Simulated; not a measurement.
Results of a calculation; reference values are marked as such.
Species: Mo IV. Configuration: [Kr] 4d3 (the NIST ground configuration).

Code: a radial shooting solver on a logarithmic mesh with Libxc functionals. Model: scalar-relativistic Kohn-Sham, r2SCAN, spin-polarised, spherical densities, finite nucleus; open shells are filled with parallel spins first (spin-orbit coupling, left out, can overturn this in heavy ions); meta-GGA in the generalised Kohn-Sham scheme; Fermi nuclear charge, rms radius 4.4091 fm.

Energy parts (eV):
| part | energy |
|---|---|
| total | -110136.595 |
| kinetic | 113565.433 |
| electron-nucleus | -264164.026 |
| Hartree | 43811.260 |
| exchange-correlation | -3349.262 |

Orbitals (lengths in bohr, moments of r in powers of bohr; <r^-3> diverges for s and p1/2):
orbital  occ.  eigenvalue (eV)      <r^4>  <r^-3>
1s down     1        -19898.52  7.224e-06       -
1s up       1        -19898.49  7.224e-06       -
2s up       1        -2851.009   0.001335       -
2s down     1        -2850.427   0.001335       -
2p up       3        -2549.609  0.0009594    2552
2p down     3        -2549.194  0.0009589    2552
3s up       1        -517.7429    0.06808       -
3s down     1        -517.5636    0.06805       -
3p up       3        -418.0526    0.07550   426.1
3p down     3        -417.8144    0.07540   425.5
3d up       5        -256.4547    0.08355   56.32
3d down     5        -255.9867    0.08316   56.27
4s up       1         -99.2471      2.842       -
4s down     1         -96.5433      2.774       -
4p up       3         -72.3707      4.419   60.90
4p down     3         -69.3236      4.286   62.79
4d up       3         -34.0300      15.08   5.008
4d down     0         -30.2736      15.31   5.256

The highest occupied level is 4d up at -34.030 eV. For comparison, the ionisation energy in NIST's Atomic Spectra Database is 40.3 eV (semi-empirical). In exact Kohn-Sham theory the highest level is minus the ionisation energy, but local and semilocal functionals leave it too shallow, through self-interaction and a potential that decays too fast; potentials with the right tail come closer. The density falls to 0.001 e/bohr^3 at r = 3.26 bohr. The spin density at the nucleus is -3.406 e/bohr^3 (1s 0.028, 2s -1.105, 3s 0.940, 4s -3.269). Spin moment in Bohr magnetons: 3. Summed over all electrons, <r^2> = 25.65 bohr^2, which gives a Langevin (diamagnetic) susceptibility term of -20.3 x 10^-6 cm^3/mol. The electron density at the nucleus is 9.262e+04 e/bohr^3 (large components only).

Time and hardware: the run behind this needed 0.18 s of wall time on one thread (processor not recorded).
